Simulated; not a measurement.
Results of a calculation; reference values are marked as such.
Ionisation ladder of einsteinium, from Es44+ to Es65+. Each ion is in the ground configuration listed by NIST, and IE = E(next ion) - E(this ion). Code: a radial shooting solver on a logarithmic mesh with Libxc functionals. Model: scalar-relativistic Kohn-Sham, PBE, spin-polarised, spherical densities, finite nucleus; open shells are filled with parallel spins first (spin-orbit coupling, left out, can overturn this in heavy ions); Fermi nuclear charge, rms radius 5.85 fm (estimated from 0.836 A^(1/3) + 0.57 fm).

species      configuration  IE, Delta-SCF (eV)  <r> HOMO (bohr)  IE, NIST (eV)    kind  error (eV)
Es44+        [Kr] 4d10 4f9              2207.5            0.283           2130  theory       +77.5
Es45+        [Kr] 4d10 4f8              2285.0            0.281           2220  theory       +65.0
Es46+        [Kr] 4d10 4f7              2382.5            0.278           2300  theory       +82.5
Es47+        [Kr] 4d10 4f6              2462.9            0.275           2410  theory       +52.9
Es48+        [Kr] 4d10 4f5              2544.3            0.273           2490  theory       +54.3
Es49+        [Kr] 4d10 4f4              2626.5            0.271           2580  theory       +46.5
Es50+        [Kr] 4d10 4f3              2709.6            0.269           2680  theory       +29.6
Es51+        [Kr] 4d10 4f2              2793.5            0.267           2760  theory       +33.5
Es52+        [Kr] 4d10 4f1              2878.3            0.265           2850  theory       +28.3
Es53+            [Kr] 4d10              3330.1            0.286           3294  theory       +36.1
Es54+             [Kr] 4d9              3408.8            0.285           3370  theory       +38.8
Es55+             [Kr] 4d8              3487.9            0.283           3449  theory       +38.9
Es56+             [Kr] 4d7              3567.2            0.282           3535  theory       +32.2
Es57+             [Kr] 4d6              3646.6            0.280           3616  theory       +30.6
Es58+             [Kr] 4d5              3747.3            0.279           3694  theory       +53.3
Es59+             [Kr] 4d4              3829.2            0.277           3866  theory       -36.8
Es60+             [Kr] 4d3              3911.5            0.276           3947  theory       -35.5
Es61+             [Kr] 4d2              3993.9            0.275           4038  theory       -44.1
Es62+             [Kr] 4d1              4076.6            0.273           4120  theory       -43.4
Es63+                 [Kr]              4577.3            0.275           4456  theory      +121.3
Es64+    [Ar] 3d10 4s2 4p5              4658.1            0.274           4537  theory      +121.1
Es65+    [Ar] 3d10 4s2 4p4              4738.0            0.273           4620  theory      +118.0

Reference values: NIST Atomic Spectra Database (exp. = measured, semi-emp. = semi-empirical, theory = theoretical value adopted there). The ionisation energy per charge of the ion left behind rises most, in proportion, at Es53+ ([Kr] 4d10), from 54.307 to 61.669 eV. Open shells are spherical and high-spin; term and fine-structure splittings are not resolved. Spin-orbit splitting is averaged out at the scalar-relativistic level.

Timing: 23 timed runs behind this needed 0.18 to 0.23 s of wall time each (median 0.2 s), on one thread (processor not recorded).
